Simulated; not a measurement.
Program: an electronic-structure code. Geometries: PBE0-D4/def2-TZVP. ΔE: electronic, gas phase. CCSD(T)/CBS is the MP2 limit (def2-TZVPP, def2-QZVPP) plus CCSD(T) − MP2 in def2-TZVPP, frozen cores. Functionals use def2-TZVPP. B3LYP here is the variant with VWN-RPA as its local correlation; programs differ in this. One conformer a species, not always the lowest.

`CNB(F)[SiH2]Cl` + `CN([SiH3])[SiH2]Cl` → `CN([SiH2]Cl)[SiH2]Cl` + `CNB(F)[SiH3]`  (redistribution)

```json
{"level": "PBE-D4", "ΔE (kJ/mol)": "-6.6", "difference from CCSD(T)/CBS": "-1.4"}
{"level": "r2SCAN-D4", "ΔE (kJ/mol)": "-6.0", "difference from CCSD(T)/CBS": "-0.8"}
{"level": "PBE0-D4", "ΔE (kJ/mol)": "-6.3", "difference from CCSD(T)/CBS": "-1.1"}
{"level": "ωB97X-V", "ΔE (kJ/mol)": "-5.4", "difference from CCSD(T)/CBS": "-0.2"}
{"level": "B2PLYP", "ΔE (kJ/mol)": "-4.3", "difference from CCSD(T)/CBS": "0.9"}
{"level": "PBE", "ΔE (kJ/mol)": "-5.6", "difference from CCSD(T)/CBS": "-0.4"}
{"level": "r2SCAN", "ΔE (kJ/mol)": "-5.7", "difference from CCSD(T)/CBS": "-0.5"}
{"level": "B3LYP", "ΔE (kJ/mol)": "-3.5", "difference from CCSD(T)/CBS": "1.7"}
{"level": "HF/def2-TZVPP", "ΔE (kJ/mol)": "-1.9", "difference from CCSD(T)/CBS": "3.3"}
{"level": "MP2/def2-TZVPP", "ΔE (kJ/mol)": "-5.4", "difference from CCSD(T)/CBS": "-0.2"}
{"level": "CCSD/def2-TZVPP", "ΔE (kJ/mol)": "-5.4", "difference from CCSD(T)/CBS": "-0.2"}
{"level": "HF/def2-QZVPP", "ΔE (kJ/mol)": "-1.8", "difference from CCSD(T)/CBS": "3.4"}
{"level": "MP2/def2-QZVPP", "ΔE (kJ/mol)": "-4.9", "difference from CCSD(T)/CBS": "0.3"}
{"level": "SCS-MP2/def2-QZVPP", "ΔE (kJ/mol)": "-3.7", "difference from CCSD(T)/CBS": "1.5"}
{"level": "MP2/CBS(def2)", "ΔE (kJ/mol)": "-4.6", "difference from CCSD(T)/CBS": "0.6"}
{"level": "CCSD/CBS(def2)", "ΔE (kJ/mol)": "-4.6", "difference from CCSD(T)/CBS": "0.6"}
{"level": "CCSD(T)/CBS", "ΔE (kJ/mol)": "-5.2", "difference from CCSD(T)/CBS": "0"}
```

Largest T1 diagnostic among the species: 0.013.

In def2-TZVPP, CCSD(T) changes the Hartree–Fock value by −4.1 kJ/mol (the triples alone add −0.6 kJ/mol) and MP2 changes it by −3.5 kJ/mol.

CCSD(T)/CBS has its own doubt, a few kJ/mol and more with outer-core shells, so smaller differences from it don't rank the levels.

Wall-clock times of runs on species here (12 to 13 atoms): PBE-D4/def2-TZVPP single point (4 runs), 1.3 to 3.3 s each on 2 to 4 threads, plus one NVIDIA H100 GPU for 2 of the runs; r2SCAN-D4/def2-TZVPP single point (4 runs), 2.1 to 4.2 s each on 2 to 4 threads, plus one NVIDIA H100 GPU for 2 of the runs; CCSD(T)/def2-TZVPP single point (4 runs), 3.9 s to 2.9 min each on 2 to 4 threads, plus one NVIDIA H100 GPU for 2 of the runs; PBE0-D4/def2-TZVP vibrational analysis, 87 s on 4 threads. They ran on various AMD EPYC and Arm Neoverse processors. The hosts and some GPUs were shared, so the times are rough. The program was a development build.
